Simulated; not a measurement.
Vertical ionisation energy to the doublet of boron compounds, in eV, species as SMILES. Conventions: 6-31G* and kin with 6d, 5d where marked; no dispersion term unless named; each state is the SCF solution reached for its charge and spin; UHF or UKS for open shells; spin-orbit terms left out; non-relativistic. First-principles rows: single points at B3LYP-D3(BJ) geometries.

wB97M-V/def2-TZVPD is a level with limits of its own, not a measurement.

The rows were drawn at random among computed neutral closed-shell members with both values; the withheld row is one of them. Species whose geometry shows other bonds than their SMILES are left out. No case is left out for the size of its miss. Left out are saddle points of the reference geometry, anions that the best level run finds unbound, excited spin states, species near biochemistry, 298 K rows of species without real B3LYP wavenumbers, cases with under five habitual levels, runs that failed or that the program found above a lower state of the same kind, table entries that another table contradicts, and a share of species set aside by lot. Sets whose x spans too little, or whose line has r² under 0.6, are not shown.

```
case                                    B3LYP/6-31G* (x)  wB97M-V/def2-TZVPD (y)
--------------------------------------  -------------------------  -------------------------------
C=CCB(O)O                                                    8.94                             9.27
COB(C)C [methoxy(dimethyl)borane]                            9.93                            10.37
B(O)(C=C)C=C                                                 9.36                             9.98
NB(N)O [diaminoborinic acid]                                 8.75                             9.42
CNB(C)C [N-dimethylboranylmethanamine]                       9.27                             9.57
```

Q: Fit y = a + b·x by least squares, and use it to estimate the value at wB97M-V/def2-TZVPD for C=CB(C)C=C [bis(ethenyl)-methylborane], where B3LYP/6-31G* gives 9.30 eV.

A: Means: x 9.2500, y 9.7220. Sums about the means: Sxx 0.821, Sxy 0.7571. Slope b = Sxy/Sxx = 0.9222, intercept a = mean y - b·mean x = 1.192; the rows scatter about the line by 0.146 (root mean square), r² = 0.87. A constant shift, the mean of y - x, would give 9.77 eV. Prediction for C=CB(C)C=C [bis(ethenyl)-methylborane]: 9.77 eV. The value at wB97M-V/def2-TZVPD is 9.85 eV, so the fit misses by -0.08 eV, against -0.55 eV without it. The fit is meant for species like these alone.
